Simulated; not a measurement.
Isolated molecules relaxed with PBE0-D4/def2-TZVP; ΔE leaves out vibrations. CBS: MP2 limit from def2 TZ/QZ plus the TZ coupled-cluster correction, frozen cores. This one scheme is used for every species. DFT in def2-TZVPP. B3LYP here is the variant with VWN-RPA as its local correlation; programs differ in this. For Ge outer-core shells are correlated without core-valence functions, which leaves a few kJ/mol of doubt a bond. Scalar relativity is left out up to krypton. One conformer a species, not always the lowest.

Reaction (formal exchange of groups at a Ge–C bond): `N=[CH][GeH2][SH]` + `C#N` → `N#[C][GeH2][SH]` + `C=N`

`N=[CH][GeH2][SH]`:

```xyz
9

N     1.666    1.015    0.208
C     1.030   -0.075    0.281
Ge   -0.926   -0.017    0.455
S    -1.823   -1.106   -1.268
H     2.671    0.860    0.101
H     1.512   -1.062    0.225
H    -1.396   -0.814    1.682
H    -1.384    1.445    0.500
H    -1.350   -0.245   -2.184
```

`C#N`:

Z-matrix (Å, degrees):
```
C
N 1 1.146
H 1 1.069 2 180.0
```

`N#[C][GeH2][SH]`:

```xyz
7

N    -2.514    0.792    0.443
C    -1.513    0.258    0.246
Ge    0.173   -0.611   -0.105
S     1.817    0.669    0.618
H     0.228   -0.838   -1.617
H     0.208   -1.901    0.711
H     1.601    1.630   -0.296
```

`C=N`:

Cartesian coordinates in Å:
```
C 0.074 -0.243 -0.296
N 0.421 0.606 0.569
H -0.948 -0.617 -0.434
H 0.832 -0.651 -0.967
H -0.379 0.905 1.128
```

```json
{"level": "B3LYP-D4", "ΔE (kJ/mol)": "-36.6", "difference from CCSD(T)/CBS": "0.3"}
{"level": "B2PLYP", "ΔE (kJ/mol)": "-40.4", "difference from CCSD(T)/CBS": "-3.5"}
{"level": "PBE", "ΔE (kJ/mol)": "-34.9", "difference from CCSD(T)/CBS": "2.0"}
{"level": "r2SCAN", "ΔE (kJ/mol)": "-37.1", "difference from CCSD(T)/CBS": "-0.2"}
{"level": "B3LYP", "ΔE (kJ/mol)": "-39.5", "difference from CCSD(T)/CBS": "-2.6"}
{"level": "MP2/def2-TZVPP", "ΔE (kJ/mol)": "-41.2", "difference from CCSD(T)/CBS": "-4.3"}
{"level": "MP2/def2-QZVPP", "ΔE (kJ/mol)": "-39.1", "difference from CCSD(T)/CBS": "-2.2"}
{"level": "HF/CBS(def2)", "ΔE (kJ/mol)": "-49.7", "difference from CCSD(T)/CBS": "-12.8"}
{"level": "MP2/CBS(def2)", "ΔE (kJ/mol)": "-37.5", "difference from CCSD(T)/CBS": "-0.6"}
{"level": "CCSD/CBS(def2)", "ΔE (kJ/mol)": "-37.9", "difference from CCSD(T)/CBS": "-1.0"}
{"level": "CCSD(T)/CBS", "ΔE (kJ/mol)": "-36.9", "difference from CCSD(T)/CBS": "0"}
```

Largest T1 diagnostic among the species: 0.014.

From PBE to PBE0 (25 % exact exchange), in def2-TZVPP and without D4, ΔE moves by −3.3 kJ/mol. In def2-TZVPP, CCSD(T) changes the Hartree–Fock value by +9.2 kJ/mol (the triples alone add +1.0 kJ/mol) and MP2 changes it by +8.6 kJ/mol.

CCSD(T)/CBS has its own doubt, a few kJ/mol and more with outer-core shells, so smaller differences from it don't rank the levels.

Wall times of runs on species here (3 to 9 atoms): PBE0-D4/def2-TZVPP single point (4 runs), 0.3 to 2.8 s each on 2 to 4 threads; B3LYP-D4/def2-TZVPP single point (4 runs), 0.35 to 4.1 s each on 2 to 4 threads; PBE0-D4/def2-TZVP vibrational analysis (3 runs), 3.6 to 61 s each on 2 threads; CCSD(T)/def2-QZVPP single point (2 runs), 3.6 to 21 s each on 2 threads; CCSD(T)/def2-TZVPP single point (4 runs), 0.6 s to 1.9 min each on 2 to 4 threads; MP2/def2-QZVPP single point (2 runs), 13 to 23 s each on 2 to 4 threads. They ran on Arm Neoverse V1 or Intel Xeon 6975P-C (where recorded). Some hosts were shared with other jobs. The program was a development build.
